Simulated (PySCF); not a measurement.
# A series of square pyramidal complexes of Ti(II)

All values are computed with PySCF: state-averaged CASSCF of the d shell with SC-NEVPT2, spin-free X2C, triple-zeta basis on the metal and double-zeta on the ligands, mean-field spin-orbit coupling; model geometries with bond lengths from ionic radii.

```
     complex  point group  M–L / Å  L–M–L / ° (cis)  solvent
   [TiBr5]3-          C4v     2.66           88–100    water
[Ti(NCH)5]2+          C4v     2.22           88–100     none
 [Ti(SH)5]3-           C1     2.54           88–100    water
[Ti(H2O)5]2+          C2v     2.16           88–100     none
```

Q: Rank by the nephelauxetic ratio at CASSCF level, lowest first.
A. [Ti(NCH)5]2+
B. [TiBr5]3-
C. [Ti(SH)5]3-
D. [Ti(H2O)5]2+

A: C (0.837), A (0.871), B (0.893), D (0.930).

Q: Rank by the spin-orbit constant ζ, lowest first.
A. [Ti(SH)5]3-
B. [Ti(H2O)5]2+
C. [TiBr5]3-
D. [Ti(NCH)5]2+

A: C (85 cm⁻¹), A (105 cm⁻¹), D (112 cm⁻¹), B (116 cm⁻¹).

Q: What are the ground states and moments?

A: 
```
     complex  shell       ground state (NEVPT2)  total orbital splitting (CASSCF fit) / cm⁻¹  μeff(300 K) / μB
   [TiBr5]3-     d2                          3E                                         8554              3.04
[Ti(NCH)5]2+     d2                          3E                                        15227              2.95
 [Ti(SH)5]3-     d2  a 2S+1 = 3 state (97 % 3F)                                        13935              2.88
[Ti(H2O)5]2+     d2                         3B2                                        14818              2.87
```

In [TiBr5]3- the next state lies within 300 cm⁻¹ of the lowest, inside the method's error, so which of them is lowest is undecided.

The square pyramidal shape is imposed. Real complexes may take another, with another ground state.

Cost: 4 timed runs behind this (inputs of 6 to 16 atoms) needed 10 to 43 s of wall time each, on one thread of Arm Neoverse V1 or Intel Xeon 6975P-C. The hosts were shared with other jobs, which can slow a run.
